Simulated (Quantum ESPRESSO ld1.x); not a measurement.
Species: Po III. Configuration: [Xe] 4f14 5d10 6s1 6p3 (not the ground configuration). Calculated with ld1.x of Quantum ESPRESSO 7.5: Dirac Kohn-Sham, PBE, spin-unpolarised, spherical densities, point nucleus; open shells fill j = l - 1/2 first.

Normalised radial functions P(r) = r R(r) (large component), r in bohr:

r           5p1/2    5p3/2    6p1/2
0.001718   0.0245   0.0053   0.0086
0.002328   0.0338   0.0091   0.0119
0.003155   0.0472   0.0157   0.0166
0.004276   0.0666   0.0267   0.0234
0.005749   0.0935   0.0440   0.0328
0.007791   0.1318   0.0718   0.0462
0.01056    0.1827   0.1133   0.0641
0.01431    0.2447   0.1706   0.0858
0.01924    0.3067   0.2385   0.1076
0.02607    0.3493   0.3052   0.1224
0.03534    0.3294   0.3335   0.1153
0.04789    0.1974   0.2691   0.0687
0.06491   -0.0638   0.0678  -0.0232
0.08726   -0.3611  -0.2272  -0.1272
0.1183    -0.4914  -0.4540  -0.1713
0.1603    -0.2153  -0.3390  -0.0712
0.2172     0.3773   0.1732   0.1373
0.2921     0.7180   0.6411   0.2464
0.3958     0.2997   0.4817   0.0758
0.5364    -0.6461  -0.3444  -0.2578
0.727     -1.2579  -1.0996  -0.3725
0.9853    -1.0954  -1.1568  -0.0640
1.325     -0.5659  -0.7034   0.4276
1.795     -0.1694  -0.2542   0.7451
2.433     -0.0275  -0.0522   0.7001
3.298     -0.0021  -0.0053   0.4172
4.433     -0.0001  -0.0002   0.1594
6.009     0.0000  0.0000   0.0329
8.143     0.0000  0.0000   0.0031

5p1/2: eigenvalue -145.27 eV, 3 radial nodes at r = 0.0609, 0.180, 0.439 bohr, <r> = 0.859 bohr, 90 % of the charge inside 1.23 bohr. 5p3/2: eigenvalue -118.11 eV, 3 radial nodes at r = 0.0698, 0.199, 0.480 bohr, <r> = 0.946 bohr, 90 % of the charge inside 1.36 bohr. 6p1/2: eigenvalue -23.936 eV, 4 radial nodes at r = 0.0607, 0.179, 0.425, 1.03 bohr, <r> = 2.29 bohr, 90 % of the charge inside 3.32 bohr.

Timing: the run behind this took 0.81 s of wall time on one thread (processor not recorded).
